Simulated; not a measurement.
Reaction (ligand exchange at the Si–C bond): `N[SiH2][CH2][GeH3]` + `[NH2][GeH2][NH2]` → `N[SiH2][NH][GeH2][NH2]` + `[CH3][GeH3]`

Gas-phase electronic energies from the program, PBE0-D4/def2-TZVP geometries. CCSD(T)/CBS is the MP2 limit (def2-TZVPP, def2-QZVPP) plus CCSD(T) − MP2 in def2-TZVPP, frozen cores. Functionals use def2-TZVPP. B3LYP here is the variant with VWN-RPA as its local correlation; programs differ in this. For Ge outer-core shells are correlated without core-valence functions, which leaves a few kJ/mol of doubt a bond. Scalar relativity is left out up to krypton. Each species was taken in one conformer, which may not be the lowest.

Problem. Is it downhill or uphill in electronic energy at CCSD(T)/CBS, and by how much? (An estimate is asked.)

Solution. The program gave: Downhill: ΔE = -70.8 kJ/mol.

Problem. What do these levels give: B3LYP-D4, ωB97M-V, B2PLYP, PBE, r2SCAN, PBE0, B3LYP, HF/def2-TZVPP, MP2/def2-TZVPP, SCS-MP2/def2-TZVPP, CCSD/def2-TZVPP, HF/CBS(def2)? (An estimate is asked.)

Solution. The program gave: B3LYP-D4 -73.2, ωB97M-V -71.0, B2PLYP -75.0, PBE -65.7, r2SCAN -70.6, PBE0 -67.5, B3LYP -74.3, HF/def2-TZVPP -81.0, MP2/def2-TZVPP -73.6, SCS-MP2/def2-TZVPP -75.2, CCSD/def2-TZVPP -73.5, HF/CBS(def2) -82.0 kJ/mol.

Largest T1 diagnostic among the species: 0.011.

In def2-TZVPP, CCSD(T) changes the Hartree–Fock value by +8.4 kJ/mol (the triples alone add +0.8 kJ/mol) and MP2 changes it by +7.5 kJ/mol.

Wall times of runs on species here (8 to 14 atoms): PBE0-D4/def2-TZVPP single point (4 runs), 1.1 to 4.4 s each on 2 to 4 threads, plus one NVIDIA H100 GPU for one of the runs; PBE0-D4/def2-TZVP vibrational analysis (2 runs), 41 to 84 s each on 2 threads. They ran on AMD EPYC 7R13 or Arm Neoverse V2 (where recorded). Some hosts and some GPUs were shared, and the program was a development build.
